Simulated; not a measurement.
The hassium ion Hs4+, configuration [Rn] 5f14 6d4.

Calculated with a radial shooting solver on a logarithmic mesh with Libxc functionals: scalar-relativistic Kohn-Sham, PBE, spin-unpolarised, spherical densities, point nucleus.

Energy parts (eV):
| part | energy |
|---|---|
| total | -1159788.61 |
| kinetic | 1509410.01 |
| electron-nucleus | -3064803.47 |
| Hartree | 412921.33 |
| exchange-correlation | -17316.47 |

Orbitals (lengths in bohr, moments of r in powers of bohr; <r^-3> diverges for s and p1/2):
\begin{tabular}{lrrrr}
orbital & occ. & eigenvalue (eV) & <r^2> & <r^-3> \\ \hline
1s & 2 & -175205.3 & 0.0001580 & - \\
2s & 2 & -35073.40 & 0.002312 & - \\
2p & 6 & -26865.91 & 0.002341 & 97690 \\
3s & 2 & -9325.205 & 0.01500 & - \\
3p & 6 & -7127.256 & 0.01764 & 25310 \\
3d & 10 & -5721.039 & 0.01498 & 2337 \\
4s & 2 & -2633.651 & 0.06728 & - \\
4p & 6 & -1923.090 & 0.08398 & 7223 \\
4d & 10 & -1387.389 & 0.09056 & 625.4 \\
4f & 14 & -874.7575 & 0.08288 & 146.3 \\
5s & 2 & -685.4823 & 0.2640 & - \\
5p & 6 & -452.5100 & 0.3520 & 1996 \\
5d & 10 & -261.3394 & 0.4595 & 149.9 \\
6s & 2 & -148.5431 & 1.155 & - \\
6p & 6 & -89.4124 & 1.814 & 365.1 \\
5f & 14 & -85.9746 & 0.7476 & 23.46 \\
6d & 4 & -44.2366 & 3.493 & 16.87 \\
7s & 0 & -42.7411 & 5.837 & - \\
7p & 0 & -29.9081 & 9.471 & 65.67 \\
\end{tabular}

The highest occupied level is 6d at -44.237 eV. The density falls to 0.001 e/bohr^3 at r = 3.42 bohr.

The calculation behind this needed 0.21 s of wall time on one thread (processor not recorded).
